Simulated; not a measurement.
C nanocrystals, cubic, H-capped: PBE-D4/def2-SVP single points on relaxed structures, gas phase. Binding counts from free atoms in the multiplicity of their measured ground term, without zero-point energy. The structures are stationary points that may keep the symmetry of their start.

```tsv
species	atoms	state	geometry	HOMO (eV)	LUMO (eV)	gap (eV)	binding per atom (eV)	point group (within 0.1 Å)
C6H12, rod	18	singlet	PBE0-D4/def2-SVP	-6.97	0.89	7.86	4.37	D3d
C10H16	26	singlet	PBE-D4/def2-SVP	-6.50	0.41	6.91	4.66	Td
C14H20	34	singlet	PBE-D4/def2-SVP	-6.18	0.40	6.58	4.81	D3d
C35H36	71	singlet	PBE-D4/def2-SVP	-5.53	0.14	5.67	5.28	Td
C44H42	86	singlet	r2SCAN-D4/def2-SVP	-5.25	0.20	5.46	5.39	D3d
```

Question: Estimate the rows for C22H28 (singlet, PBE-D4/def2-SVP geometry); C68H66 (singlet, r2SCAN-D4/def2-SVP geometry).

Answer: 
```csv
species,atoms,state,geometry,HOMO (eV),LUMO (eV),gap (eV),binding per atom (eV),point group (within 0.1 Å)
C22H28,50,singlet,PBE-D4/def2-SVP,-5.87,0.37,6.24,4.98,C3v
C68H66,134,singlet,r2SCAN-D4/def2-SVP,-4.89,0.40,5.30,5.35,–
```

The gap (eV) runs from 5.30 (C68H66) to 7.86 (C6H12, rod). It falls with size. The binding per atom (eV) runs from 4.37 (C6H12, rod) to 5.39 (C44H42). It doesn't follow size steadily.

Run times: 29 of the runs behind this (inputs of 18 to 134 atoms) took 1.6 to 47 s of wall time each (median 12 s), on 2 to 11 threads of AMD EPYC 7R13 or Arm Neoverse V1, plus one NVIDIA H100 GPU for 26 of the runs. The hosts and some GPUs were shared, so the times are rough. The program was a development build.
